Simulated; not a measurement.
Input (PBE0/def2-TZVP):

Input:
```yaml
crystal:
  periodic: [false, false, false]
  atoms:
    - {symbol: Al, position_ang: [-0.00000000, -0.00000000, -0.06497518]}
    - {symbol: O, position_ang: [-0.00000000, -0.00000000, -1.66227602]}
    - {symbol: F, position_ang: [0.00000000, 0.00000000, 1.57143173]}
basis:
  gaussian:
    orbitals: def2-TZVP
hamiltonian:
  xc: {name: PBE0}
relax: {f_tol: 0.003, max_steps: 100}
```

End of the output:

```
integrals: 0.02 GiB planned
586 factors; their error is unknown
mean field: 0.23 GiB planned
mean field evaluation 1: about -11344.7244 eV, gradient 8.0e1 eV
mean field evaluation 2: about -11212.1801 eV, gradient 1.9e2 eV
mean field evaluation 4: about -11355.6594 eV, gradient 2.1e1 eV
mean field evaluation 8: about -11356.3960 eV, gradient 1.4e-1 eV
mean field evaluation 16: about -11356.4245 eV, gradient 7.7e-5 eV
mean field -11356.42451403 eV, -417.3409032297 hartree, gradient 7.7e-5 eV, S^2 0.000000; 0 other end points of the search recorded, 0 dependent functions left out
the calculation of the forces begins
reference -11356.42454040 eV, -417.3409041985 hartree; 15, 15 occupied and 84, 84 virtual orbitals, 586 factors
relax step   1: F+E_penalty+E_count = -11356.42451403 eV  Δ(F+E_penalty+E_count) = +0.000e0 eV  max|allowed force component| = 2.083e-1 eV/Å  Δτ_max = 0.0000 Å  (28 SCF iters, accepted)
these checks for a lower state are left out or cut short: starts, cluster_reference, orbital_swaps, neighbouring_geometries, increment
integrals: 0.02 GiB planned
586 factors; their error is unknown
mean field: 0.23 GiB planned
mean field -11356.42523136 eV, -417.3409295909 hartree, gradient 2.0e-5 eV, S^2 0.000000; 0 other end points of the search recorded, 0 dependent functions left out
the calculation of the forces begins
reference -11356.42525774 eV, -417.3409305603 hartree; 15, 15 occupied and 84, 84 virtual orbitals, 586 factors
relax step   2: F+E_penalty+E_count = -11356.42523136 eV  Δ(F+E_penalty+E_count) = -7.173e-4 eV  max|allowed force component| = 1.069e-1 eV/Å  Δτ_max = 0.0024 Å  (30 SCF iters, accepted)
these checks for a lower state are left out or cut short: starts, cluster_reference, orbital_swaps, neighbouring_geometries, increment
integrals: 0.02 GiB planned
586 factors; their error is unknown
mean field: 0.23 GiB planned
mean field evaluation 32: about -11356.4255 eV, gradient 5.9e-4 eV
mean field -11356.42552718 eV, -417.3409404621 hartree, gradient 2.1e-5 eV, S^2 0.000000; 0 other end points of the search recorded, 0 dependent functions left out
the calculation of the forces begins
reference -11356.42555358 eV, -417.3409414322 hartree; 15, 15 occupied and 84, 84 virtual orbitals, 586 factors
relax step   3: F+E_penalty+E_count = -11356.42552718 eV  Δ(F+E_penalty+E_count) = -2.958e-4 eV  max|allowed force component| = 1.606e-3 eV/Å  Δτ_max = 0.0030 Å  (30 SCF iters, accepted)
integrals: 0.02 GiB planned
586 factors; their error is unknown
mean field: 0.23 GiB planned
mean field -11356.42552718 eV, -417.3409404621 hartree, gradient 2.2e-5 eV, S^2 0.000000; 1 other end points of the search recorded, 0 dependent functions left out
the calculation of the forces begins
reference -11356.42555358 eV, -417.3409414322 hartree; 15, 15 occupied and 84, 84 virtual orbitals, 586 factors
Total energy: -11356.42555358 eV, -417.3409414322 hartree
Atom 0 at    -0.000000    -0.000000    -0.064633 Å, force    -0.000000    -0.000000     0.001031 eV/Å
Atom 1 at     0.000000     0.000000    -1.657224 Å, force     0.000000     0.000000    -0.001606 eV/Å
Atom 2 at     0.000000     0.000000     1.566038 Å, force     0.000000     0.000000     0.000574 eV/Å
Dipole moment:    -0.000000    -0.000000     0.687629 e Å
```
